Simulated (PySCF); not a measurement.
A calculated (LDA, PySCF 2.14, aug-cc-pVDZ-X2C, scalar relativity by spin-free X2C-1e) atom or ion has these occupied shells.

| shell | electrons | orbital energy (eV) | rms radius, mean of both spins (bohr) |
| --- | --- | --- | --- |
| 1s β | 1 | -100783.5 | 0.0166 |
| 1s α | 1 | -100783.5 | 0.0166 |
| 2s α | 1 | -18434.0 | 0.0672 |
| 2s β | 1 | -18434.0 | 0.0672 |
| 2p α | 3 | -15701.5 | 0.0626 |
| 2p β | 3 | -15701.5 | 0.0626 |
| 3s α | 1 | -4547.7 | 0.171 |
| 3s β | 1 | -4547.7 | 0.171 |
| 3p α | 3 | -3772.8 | 0.175 |
| 3p β | 3 | -3772.8 | 0.175 |
| 3d α | 5 | -2993.0 | 0.160 |
| 3d β | 5 | -2993.0 | 0.160 |
| 4s α | 1 | -1099.3 | 0.372 |
| 4s β | 1 | -1099.3 | 0.372 |
| 4p α | 3 | -843.69 | 0.399 |
| 4p β | 3 | -843.69 | 0.399 |
| 4d α | 5 | -553.27 | 0.420 |
| 4d β | 5 | -553.27 | 0.420 |
| 4f α | 7 | -243.88 | 0.430 |
| 4f β | 7 | -243.88 | 0.430 |
| 5s α | 1 | -221.24 | 0.797 |
| 5s β | 1 | -221.23 | 0.797 |
| 5p α | 3 | -144.93 | 0.897 |
| 5p β | 3 | -144.93 | 0.897 |
| 5d α | 5 | -58.183 | 1.10 |
| 5d β | 5 | -58.176 | 1.10 |
| 6s α | 1 | -29.066 | 1.90 |
| 6s β | 1 | -29.028 | 1.90 |
| 6p α | 3 | -13.025 | 2.39 |
| 6p β | 3 | -12.940 | 2.39 |
| 6d α | 1 | -0.905 | 7.21 |

(1) Name the element and its charge.

Answers

(1) Fr (francium, neutral), in [Rn] 6d1, 2D determinant (an excited configuration).
